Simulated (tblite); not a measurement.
Compound: C₄H₇NO₂.
Bonds: C1–O2, O2–C3, C3–O4, O4–C5, C5–C6, C6–N7 (triple). Hydrogens: H8, H9, H10 on C1; H11, H12 on C3; H13, H14 on C5.

Computed with GFN2-xTB (tblite), gas phase: Langevin dynamics at 200 K from the optimised GFN2-xTB geometry, time step 0.5 fs, friction 0.01 fs⁻¹, 2000 steps. The instantaneous temperature is 2·E(kin)/(3Nk) with all 3N coordinates.

| t (fs) | T (K) | E(pot) above start (eV) | C1–O2 (Å) | O2–C3 (Å) | C3–O4 (Å) | O4–C5 (Å) | C5–C6 (Å) | C1–H8 (Å) | C1–O2–C3–O4 (°) |
| --- | --- | --- | --- | --- | --- | --- | --- | --- | --- |
| 0 | 155 | 0.000 | 1.415 | 1.390 | 1.402 | 1.417 | 1.452 | 1.087 | 70 |
| 25 | 108 | 0.169 | 1.412 | 1.378 | 1.381 | 1.438 | 1.472 | 1.114 | 73 |
| 50 | 112 | 0.247 | 1.423 | 1.397 | 1.414 | 1.447 | 1.459 | 1.101 | 64 |
| 75 | 120 | 0.243 | 1.397 | 1.403 | 1.402 | 1.436 | 1.441 | 1.101 | 62 |
| 100 | 155 | 0.254 | 1.402 | 1.421 | 1.413 | 1.397 | 1.418 | 1.046 | 63 |
| 125 | 155 | 0.224 | 1.433 | 1.354 | 1.438 | 1.422 | 1.436 | 1.089 | 66 |
| 150 | 152 | 0.290 | 1.441 | 1.374 | 1.412 | 1.434 | 1.504 | 1.124 | 64 |
| 175 | 235 | 0.163 | 1.404 | 1.388 | 1.359 | 1.395 | 1.454 | 1.097 | 69 |
| 200 | 173 | 0.350 | 1.414 | 1.412 | 1.381 | 1.453 | 1.436 | 1.060 | 64 |
| 225 | 214 | 0.251 | 1.438 | 1.445 | 1.420 | 1.424 | 1.458 | 1.109 | 59 |
| 250 | 191 | 0.386 | 1.426 | 1.364 | 1.407 | 1.345 | 1.505 | 1.090 | 59 |
| 275 | 236 | 0.310 | 1.420 | 1.341 | 1.449 | 1.404 | 1.460 | 1.079 | 65 |
| 300 | 223 | 0.289 | 1.406 | 1.385 | 1.359 | 1.460 | 1.428 | 1.104 | 76 |
| 325 | 194 | 0.381 | 1.417 | 1.443 | 1.373 | 1.450 | 1.466 | 1.104 | 75 |
| 350 | 221 | 0.269 | 1.437 | 1.409 | 1.462 | 1.398 | 1.463 | 1.069 | 85 |
| 375 | 202 | 0.317 | 1.416 | 1.385 | 1.420 | 1.401 | 1.458 | 1.091 | 74 |
| 400 | 246 | 0.253 | 1.411 | 1.392 | 1.383 | 1.433 | 1.423 | 1.128 | 70 |
| 425 | 204 | 0.349 | 1.430 | 1.410 | 1.422 | 1.502 | 1.491 | 1.080 | 76 |
| 450 | 244 | 0.222 | 1.419 | 1.382 | 1.420 | 1.400 | 1.462 | 1.090 | 65 |
| 475 | 179 | 0.364 | 1.415 | 1.372 | 1.408 | 1.344 | 1.469 | 1.131 | 59 |
| 500 | 168 | 0.442 | 1.410 | 1.387 | 1.444 | 1.475 | 1.476 | 1.071 | 59 |
| 525 | 219 | 0.365 | 1.407 | 1.386 | 1.346 | 1.475 | 1.425 | 1.075 | 58 |
| 550 | 199 | 0.427 | 1.404 | 1.396 | 1.372 | 1.424 | 1.454 | 1.122 | 53 |
| 575 | 177 | 0.326 | 1.401 | 1.348 | 1.461 | 1.401 | 1.482 | 1.085 | 61 |
| 600 | 202 | 0.424 | 1.460 | 1.374 | 1.476 | 1.386 | 1.489 | 1.049 | 64 |
| 625 | 309 | 0.220 | 1.421 | 1.424 | 1.352 | 1.404 | 1.431 | 1.115 | 70 |
| 650 | 238 | 0.404 | 1.364 | 1.382 | 1.402 | 1.476 | 1.415 | 1.118 | 75 |
| 675 | 256 | 0.297 | 1.488 | 1.431 | 1.420 | 1.459 | 1.440 | 1.093 | 81 |
| 700 | 152 | 0.403 | 1.460 | 1.366 | 1.372 | 1.372 | 1.491 | 1.097 | 86 |
| 725 | 214 | 0.299 | 1.394 | 1.358 | 1.398 | 1.402 | 1.451 | 1.060 | 68 |
| 750 | 267 | 0.283 | 1.380 | 1.438 | 1.401 | 1.467 | 1.433 | 1.096 | 60 |
| 775 | 166 | 0.391 | 1.424 | 1.427 | 1.400 | 1.380 | 1.448 | 1.109 | 58 |
| 800 | 182 | 0.364 | 1.403 | 1.344 | 1.391 | 1.398 | 1.464 | 1.100 | 57 |
| 825 | 125 | 0.302 | 1.386 | 1.380 | 1.416 | 1.421 | 1.493 | 1.083 | 63 |
| 850 | 136 | 0.226 | 1.392 | 1.388 | 1.385 | 1.413 | 1.424 | 1.096 | 69 |
| 875 | 126 | 0.195 | 1.400 | 1.409 | 1.410 | 1.464 | 1.463 | 1.105 | 69 |
| 900 | 112 | 0.291 | 1.395 | 1.341 | 1.387 | 1.422 | 1.467 | 1.093 | 75 |
| 925 | 104 | 0.283 | 1.436 | 1.384 | 1.401 | 1.404 | 1.442 | 1.078 | 76 |
| 950 | 209 | 0.185 | 1.462 | 1.404 | 1.418 | 1.416 | 1.446 | 1.069 | 69 |
| 975 | 120 | 0.331 | 1.375 | 1.381 | 1.376 | 1.410 | 1.509 | 1.106 | 65 |
| 1000 | 189 | 0.152 | 1.411 | 1.365 | 1.426 | 1.408 | 1.474 | 1.095 | 70 |

**Question.** From 500 fs on, how do temperature and potential energy compare with equipartition?

**Answer.** The mean temperature of these 21 frames is 184 K against the target 200 K, and the mean potential energy 0.31 eV against 36 × kT/2 = 0.31 eV for 36 classical harmonic modes. For 14 atoms in a canonical ensemble the temperature itself scatters by T·√(2/(3N)) = 44 K; here its standard deviation is 54 K. The whole run lasts only 10 friction times of 100 fs, so these averages carry a wide statistical error.

**Question.** What are the kinetic and total energies of the listed frame with the highest potential energy?

**Answer.** The one at 500 fs, 0.442 eV above the start. Its kinetic energy is 3NkT/2 = 0.305 eV at 168 K, so the sum is 0.75 eV; over the listed frames the sum runs from 0.28 to 0.83 eV, since the thermostat adds and removes energy.

**Question.** How much do the listed bonds fluctuate from 500 fs on?

**Answer.** 
```
 bond  at the start (Å)  mean (Å)  standard deviation (Å)
C1–O2             1.415     1.413                   0.031
O2–C3             1.390     1.386                   0.028
C3–O4             1.402     1.403                   0.032
O4–C5             1.417     1.423                   0.032
C5–C6             1.452     1.458                   0.025
C1–H8             1.087     1.091                   0.019
```

The motion is classical and holds no zero-point motion.

The cost below is that of the whole dynamics run. The run took 8.2 s wall on one thread, Intel Xeon Platinum 8488C (x86_64), shared host with 96 logical CPUs at a one-minute load of 56, and the process peaked at 0.18 GiB of memory.
